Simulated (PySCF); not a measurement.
Isomers of C3H14N2Si3.

All values: PBE0/pcSseg-1 (PySCF) at GFN2-xTB geometries, gas phase, one conformer each.

Question: Rank by HOMO–LUMO gap, lowest first.
A. `[CH2:1]=[CH:2][Si@@H:3]([NH2:4])[CH2:5][SiH2:6][NH:7][SiH3:8]` with C1–C2–Si3–N4 80°, C2–Si3–N4–H -59° and 78°, C2–Si3–C5–Si6 64°, Si3–C5–Si6–N7 -177°, C5–Si6–N7–Si8 178°
B. `[CH2:1]=[N:2][SiH2:3][N:4]([CH3:5])[SiH2:6][CH2:7][SiH3:8]` with C1–N2–Si3–N4 136°, N2–Si3–N4–C5 -24°, Si3–N4–Si6–C7 103°, N4–Si6–C7–Si8 -52°
C. `[CH2:1]=[N:2][SiH2:3][N:4]([SiH3:5])[SiH2:6][CH2:7][CH3:8]` with C1–N2–Si3–N4 109°, N2–Si3–N4–Si5 106°, Si3–N4–Si6–C7 -169°, N4–Si6–C7–C8 180°

Answer: B (5.81 eV), C (6.01 eV), A (6.68 eV).

Question: Rank by the lowest Hirshfeld charge on any atom, lowest value first.
A. `[CH2:1]=[N:2][SiH2:3][N:4]([CH3:5])[SiH2:6][CH2:7][SiH3:8]` with C1–N2–Si3–N4 136°, N2–Si3–N4–C5 -24°, Si3–N4–Si6–C7 103°, N4–Si6–C7–Si8 -52°
B. `[CH2:1]=[CH:2][Si@@H:3]([NH2:4])[CH2:5][SiH2:6][NH:7][SiH3:8]` with C1–C2–Si3–N4 80°, C2–Si3–N4–H -59° and 78°, C2–Si3–C5–Si6 64°, Si3–C5–Si6–N7 -177°, C5–Si6–N7–Si8 178°
C. `[CH2:1]=[CH:2][Si@@H:3]([SiH2:4][NH2:5])[N:6]([CH3:7])[SiH3:8]` with C1–C2–Si3–Si4 15°, C2–Si3–Si4–N5 -79°, Si3–Si4–N5–H 67° and -69°, C2–Si3–N6–C7 78°

Answer: B (-0.335 e), C (-0.321 e), A (-0.263 e).

Question: Rank by HOMO energy, lowest first.
A. `[CH2:1]=[CH:2][Si@@H:3]([NH2:4])[CH2:5][SiH2:6][NH:7][SiH3:8]` with C1–C2–Si3–N4 80°, C2–Si3–N4–H -59° and 78°, C2–Si3–C5–Si6 64°, Si3–C5–Si6–N7 -177°, C5–Si6–N7–Si8 178°
B. `[CH2:1]=[N:2][SiH2:3][N:4]([CH3:5])[SiH2:6][CH2:7][SiH3:8]` with C1–N2–Si3–N4 136°, N2–Si3–N4–C5 -24°, Si3–N4–Si6–C7 103°, N4–Si6–C7–Si8 -52°
C. `[CH2:1]=[CH:2][Si@@H:3]([SiH2:4][NH2:5])[N:6]([CH3:7])[SiH3:8]` with C1–C2–Si3–Si4 15°, C2–Si3–Si4–N5 -79°, Si3–Si4–N5–H 67° and -69°, C2–Si3–N6–C7 78°
D. `[CH2:1]=[N:2][SiH2:3][N:4]([SiH3:5])[SiH2:6][CH2:7][CH3:8]` with C1–N2–Si3–N4 109°, N2–Si3–N4–Si5 106°, Si3–N4–Si6–C7 -169°, N4–Si6–C7–C8 180°

Answer: A (-7.12 eV), D (-6.95 eV), B (-6.71 eV), C (-6.55 eV).

All values together:

```csv
SMILES,μ (D),HOMO (eV),LUMO (eV),lowest IAO charge (e),highest IAO charge (e),lowest Hirshfeld charge (e),highest Hirshfeld charge (e)
C=N[SiH2]N([SiH3])[SiH2]CC,1.28,-6.95,-0.94,-1.030 (N),+0.991 (Si),-0.344 (N),+0.385 (Si)
C=N[SiH2]N(C)[SiH2]C[SiH3],1.43,-6.71,-0.90,-0.846 (C),+1.004 (Si),-0.263 (N),+0.387 (Si)
C=C[Si@@H]([SiH2]N)N(C)[SiH3],1.58,-6.55,-0.58,-0.836 (N),+0.744 (Si),-0.321 (N),+0.341 (Si)
C=C[Si@@H](N)C[SiH2]N[SiH3],2.09,-7.12,-0.43,-0.943 (N),+1.034 (Si),-0.335 (N),+0.388 (Si)
```

Conformers: `[CH2:1]=[N:2][SiH2:3][N:4]([SiH3:5])[SiH2:6][CH2:7][CH3:8]` with C1–N2–Si3–N4 109°, N2–Si3–N4–Si5 106°, Si3–N4–Si6–C7 -169°, N4–Si6–C7–C8 180°; `[CH2:1]=[N:2][SiH2:3][N:4]([CH3:5])[SiH2:6][CH2:7][SiH3:8]` with C1–N2–Si3–N4 136°, N2–Si3–N4–C5 -24°, Si3–N4–Si6–C7 103°, N4–Si6–C7–Si8 -52°; `[CH2:1]=[CH:2][Si@@H:3]([SiH2:4][NH2:5])[N:6]([CH3:7])[SiH3:8]` with C1–C2–Si3–Si4 15°, C2–Si3–Si4–N5 -79°, Si3–Si4–N5–H 67° and -69°, C2–Si3–N6–C7 78°; `[CH2:1]=[CH:2][Si@@H:3]([NH2:4])[CH2:5][SiH2:6][NH:7][SiH3:8]` with C1–C2–Si3–N4 80°, C2–Si3–N4–H -59° and 78°, C2–Si3–C5–Si6 64°, Si3–C5–Si6–N7 -177°, C5–Si6–N7–Si8 178°.

Time and hardware: 4 timed runs behind this (PBE0/pcSseg-1 NMR shielding; inputs of 22 atoms) took 55 s to 1.9 min of wall time each, on one thread of Arm Neoverse N1 or Arm Neoverse V1. The hosts were shared with other jobs, which can slow a run.
